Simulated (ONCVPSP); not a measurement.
**Pseudopotential generation for palladium: ONCV, PBE, scalar-relativistic.**

* Element: palladium
* Generator: ONCVPSP 4.0.1
* Type: optimised norm-conserving Vanderbilt (ONCV)
* Functional: PBE
* Relativity: scalar-relativistic
* Frozen core: [Kr]
* Valence charge: 10
* Reference configuration: 4d10
* Partial waves: s scattering state at 0.29 Ha: rc 1.45 bohr, ncon 4, nbas 8, qcut 3.8 1/bohr, 2 projectors, debl 0.6 Ha; p scattering state at 0.03 Ha: rc 1.45 bohr, ncon 5, nbas 8, qcut 4.7 1/bohr, 2 projectors, debl 3.2 Ha; 4d: rc 1.35 bohr, ncon 3, nbas 7, qcut 6.1 1/bohr, local; f scattering state at 0.24 Ha: rc 1.25 bohr, ncon 4, nbas 8, qcut 10.1 1/bohr, 2 projectors, debl 0.4 Ha
* Local potential: the d channel
* Core correction: Teter function, fcfact 2, rcfact 1.7

Problem. Does the generator finish with these settings?

Solution. No. ONCVPSP 4.0.1 stopped with "test_data: rc < rc(lloc) for l = 3. Not allowed.": the input breaks a rule of the program: no channel may have a smaller radius than the local channel.

Cost: the ONCVPSP run behind this lasted 0.01 s of wall time on one thread (processor not recorded).
